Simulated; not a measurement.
Reactions of `CN(C)[SiH](C)C`.

Gas-phase electronic energies from the program, PBE0-D4/def2-TZVP geometries. CCSD(T)/CBS adds triple-zeta CCSD(T) − MP2 to the extrapolated MP2 energy (def2 sets, frozen cores). This one scheme is used for every species. DFT in def2-TZVPP. B3LYP here is the variant with VWN-RPA as its local correlation; programs differ in this. Open shells (•) are unrestricted, without spin–orbit coupling. Elements past krypton have def2 core potentials. For Br, I outer-core shells are correlated without core-valence functions, which leaves a few kJ/mol of doubt a bond. Scalar relativity is left out up to krypton. Each species was taken in one conformer, which may not be the lowest.

| reaction | CCSD(T)/CBS(def2) (kcal/mol) |
| --- | --- |
| `CN(C)[SiH](C)C` → `CN(C)C` + `C[SiH]` | 82.0 |
| `CN(C)[SiH](C)C` + CH₄ → trimethylsilane + dimethylamine | ? |
| `CN(C)[SiH](C)C` + HI → `C[SiH](C)I` + dimethylamine | -12.2 |
| `CN(C)[SiH](C)C` + CH₃OH → `CO[SiH](C)C` + dimethylamine | ? |
| `CN(C)[SiH](C)C` + `FCS` → `CSCF` + `C[SiH2]N(C)C` | 11.0 |
| `CN(C)[SiH](C)C` + `CO[SiH3]` → `C[SiH](C)O[SiH3]` + `CN(C)C` | -26.2 |
| `CN(C)[SiH](C)C` → `C[SiH2]N(C)C` + `[CH2]` (triplet) | 114.9 |
| `CN(C)[SiH](C)C` → `C[N]C`• + `C[SiH]C`• | 99.3 |
| `CN(C)[SiH](C)C` + H₂ → `C[SiH2]N(C)C` + CH₄ | ? |
| `CN(C)[SiH](C)C` + HBr → `C[SiH](C)Br` + dimethylamine | -14.0 |

Question: Fill in the missing values. (An estimate is asked.)

Answer: the program gave: `CN(C)[SiH](C)C` + CH₄ → trimethylsilane + dimethylamine: +13.6 kcal/mol; `CN(C)[SiH](C)C` + CH₃OH → `CO[SiH](C)C` + dimethylamine: -11.8 kcal/mol; `CN(C)[SiH](C)C` + H₂ → `C[SiH2]N(C)C` + CH₄: -5.3 kcal/mol.

Largest T1 diagnostic: 0.014, for `C[N]C`•.

Wall-clock times of runs on species here (2 to 19 atoms): PBE0-D4/def2-TZVPP single point (21 runs), 0.05 to 11 s each on 2 to 4 threads, plus one NVIDIA H100 GPU for 3 of the runs; PBE0-D4/def2-TZVP vibrational analysis (19 runs), 0.15 s to 4.1 min each on 2 to 4 threads, plus one NVIDIA H100 GPU for one of the runs. They ran on various AMD EPYC, Arm Neoverse and Intel Xeon processors (where recorded). Some hosts and some GPUs were shared, so the times are rough. The program was a development build.
